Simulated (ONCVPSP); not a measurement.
# PBE ONCV dataset for Ac, scalar-relativistic all-electron reference.

ONCVPSP 4.0.1 input, shortened (lines: element, Z, core and valence counts, functional; n l f; lmax; l rc ep ncon nbas qcut; lloc lpopt rc5 dvloc0; l nproj debl; icmod fcfact rcfact), PBE, scalar-relativistic:

```
  Ac 89.00   13    3        4      upf
    1    0    2.00
    2    0    2.00
    2    1    6.00
    3    0    2.00
    3    1    6.00
    3    2   10.00
    4    0    2.00
    4    1    6.00
    4    2   10.00
    4    3   14.00
    5    0    2.00
    5    1    6.00
    5    2   10.00
    6    0    2.00
    6    1    6.00
    6    2    1.00
    3
    0    1.80    0.00    5    8    2.80
    1    2.30    0.00    5    8    4.20
    2    4.00    0.00    4    8    3.50
    3    4.25    0.18    3    6    2.80
    4    5    1.25    0.00
    0    1    3.80
    1    2    0.70
    2    2    3.70
    3    2    2.30
    2    0.55    0.95
```

In the p channel the program set the typed energies aside and used -1.194, 0.250 Ha. In the f channel the program set the typed energies aside and used -0.446, 0.050 Ha.

All-electron outer shells of the reference configuration (PBE, scalar-relativistic, ld1.x):

| shell | level (eV) | outermost node (bohr) | outermost maximum (bohr) |
| --- | --- | --- | --- |
| 6p | -32.49 | 0.95 | 1.75 |
| 6d | -13.36 | 1.17 | 2.49 |

Task: Estimate the cutoffs (Ha) at which the residual kinetic energy of the hardest occupied pseudo-wave falls to 1 and 0.1 mHa per electron.

Result: 46 Ha and 53 Ha.

Task: Does the potential have ghost states?

Result: Ghosts flagged at negative energy: s at -232.1 eV, p at -22.7 eV, f at -8.1 eV; GHOST(+) flagged for d at 83.0 eV. A true bound ghost makes a file unfit for plane-wave use.

Task: Which valence shell sets the plane-wave cutoff?

Result: 6s: 46 Ha for 1 mHa per electron, against 17 Ha for 6p.

Its largest configuration-test error is +963 meV (5f1 6s2 6p6 6d1). 2 of 4 tests not solved or not reliable.

Run time: the ONCVPSP run behind this took 5.5 s (wall time) on one thread (processor not recorded).
